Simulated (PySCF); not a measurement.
`O=c1cccc(O)cc1`, C7H6O2

Molfile (atoms numbered from 1):
```
C7H6O2
     RDKit          3D

 15 15  0  0  0  0  0  0  0  0999 V2000
   -2.9495    0.8140    0.5316 O   0  0  0  0  0  0  0  0  0  0  0  0
   -1.8089    0.4272    0.2982 C   0  0  0  0  0  0  0  0  0  0  0  0
   -1.5871   -0.9094   -0.2268 C   0  0  0  0  0  0  0  0  0  0  0  0
   -0.4442   -1.5559   -0.5602 C   0  0  0  0  0  0  0  0  0  0  0  0
    0.8985   -1.1281   -0.4997 C   0  0  0  0  0  0  0  0  0  0  0  0
    1.3919    0.0758   -0.0788 C   0  0  0  0  0  0  0  0  0  0  0  0
    2.7417    0.2031   -0.1320 O   0  0  0  0  0  0  0  0  0  0  0  0
    0.6412    1.1910    0.4022 C   0  0  0  0  0  0  0  0  0  0  0  0
   -0.6899    1.3346    0.5578 C   0  0  0  0  0  0  0  0  0  0  0  0
   -2.5184   -1.4474   -0.3599 H   0  0  0  0  0  0  0  0  0  0  0  0
   -0.5629   -2.5657   -0.9354 H   0  0  0  0  0  0  0  0  0  0  0  0
    1.6481   -1.8365   -0.8262 H   0  0  0  0  0  0  0  0  0  0  0  0
    3.0213    1.0731    0.1805 H   0  0  0  0  0  0  0  0  0  0  0  0
    1.2521    2.0471    0.6810 H   0  0  0  0  0  0  0  0  0  0  0  0
   -1.0384    2.2852    0.9458 H   0  0  0  0  0  0  0  0  0  0  0  0
  1  2  2  0
  2  3  1  0
  3  4  2  0
  4  5  1  0
  5  6  2  0
  6  7  1  0
  6  8  1  0
  8  9  2  0
  9  2  1  0
  3 10  1  0
  4 11  1  0
  5 12  1  0
  7 13  1  0
  8 14  1  0
  9 15  1  0
M  END
```

Computed, not measured: quadratic response B3LYP/def2-SVPD first hyperpolarisability, Taylor convention, gas phase in PySCF. Geometry: GFN2-xTB.

Task: Give β for the processes computed.

Result: In au, Taylor convention; the vector part is βᵢ = ⅓ Σⱼ (βᵢⱼⱼ + βⱼᵢⱼ + βⱼⱼᵢ); β∥ is 3/5 of the vector part along the dipole, the dipole points from − to +:
```tsv
process	λ (nm)	β vector norm	β∥	β HRS	depolarisation ratio
static β(0;0,0)	∞	262.8	156.8	113.3	4.41
second harmonic β(−2ω;ω,ω)	1907	293.9	174.6	126.1	4.39
Pockels β(−ω;ω,0)	1907	272.5	162.5	–	–
second harmonic β(−2ω;ω,ω)	1064	391.1	227.0	166.7	4.22
Pockels β(−ω;ω,0)	1064	296.4	176.0	–	–
```

Task: Which lowest excitations, dipole and polarisabilities go with it?

Result: S1 3.34 eV (f = 0.000); S2 3.55 eV (f = 0.073); S3 3.75 eV (f = 0.000); dipole 4.64 D; isotropic α 95.4 au static, 96.0 au at 1907 nm, 97.4 au at 1064 nm, 97.9 au at 953.5 nm, 105.5 au at 532 nm.

Run time: the PySCF run behind this (15 atoms in its input) took 38 s (wall time) on one thread of Arm Neoverse V2, with a peak memory of 0.9 GiB. The host was shared, so the time is rough.
